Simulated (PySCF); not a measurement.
Predicted microwave data (PySCF, PBE0-D3(BJ)/def2-SVP geometry optimisation, gas phase) for one isomer of C3H7B:

- Rotational constants: A = 16109, B = 6582, C = 6000 MHz
- Dipole components: |μa| = 1.26 D, |μb| = 0.01 D, |μc| = 0.32 D
- Inertial defect: -23.92 u·Å²
- κ: -0.88

Problem. Which structure is it? (One computed conformer of each.)
A. `[BH2:1][CH2:2][CH:3]=[CH2:4]` with H–B1–C2–C3 -22° and 164°, B1–C2–C3–C4 -130°
B. `BC(=C)C`
C. `B/C=C\C`
D. `[BH2:1][CH:2]1[CH2:3][CH2:4]1` with H–B1–C2–C3 35° and -145°

Solution. D. It is BC1CC1, an asymmetric top. The candidates at the same level (rigid rotor, commonest isotopes):

```csv
SMILES,A (MHz),B (MHz),C (MHz),μa (D),μb (D),μc (D),Δ (u·Å²),point group,rotor
BCC=C,26868,4187,3976,0.03,0.34,0.44,-12.42,C1,near-prolate asymmetric top
BC1CC1,16109,6582,6000,1.26,0.01,0.32,-23.92,–,asymmetric top
B/C=C\C,16763,5428,4207,1.85,0.62,0.00,-3.13,Cs,asymmetric top
BC(=C)C,9908,8307,4649,0.79,0.87,0.00,-3.13,–,asymmetric top
```

`BCC=C` has A 67 % too high; `B/C=C\C` has C 30 % too low; `BC(=C)C` has A 38 % too low. No structure here is proved a minimum.

Time and hardware: 4 timed runs behind this (PBE0-D3(BJ)/def2-SVP geometry optimisation; inputs of 11 atoms) took 8.1 to 32 s of wall time each, on one thread of AMD EPYC 7R43 or Intel Xeon 6975P-C (where recorded). Some hosts were shared with other jobs.
